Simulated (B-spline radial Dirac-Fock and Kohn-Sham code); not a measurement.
**Fm⁴⁺: non-radiative channels of the N5 vacancy**

System: Fm⁴⁺ in the configuration [Rn] 5f10.

The computed values come from a radial B-spline solver: one-electron (LDA, Dirac) transition rates at Dirac-Fock energies. Kinetic energies are configuration averages from the vacuum level; the two-hole energies are estimated from single-hole states.

```
transition  kinetic energy (eV)  width (meV)  share (%)
   N5-N7O3                70.91          851       14.4
   N5-N6O5                194.3          768       13.0
   N5-N7O4                197.2          867       14.7
   N5-N7O5                212.4         1500       25.4
   N5-N7P1                298.0          186        3.2
   N5-N7P2                327.6          168        2.8
   N5-N7P3                346.7          134        2.3
   N5-O3O5                512.2          119        2.0
   N5-O4O5                635.9          122        2.1
   N5-O5O5                650.8          135        2.3
```

Coster-Kronig rates are the weakest part of this model and often come out 1.5 to 2.5 times too large. The listed channels hold 82 % of the non-radiative rate. Summed by principal shells, of 5.90 eV in all: NNO 73.7 %, NOO 16.1 %, NNP 9.0 %, NOP 1.2 %.
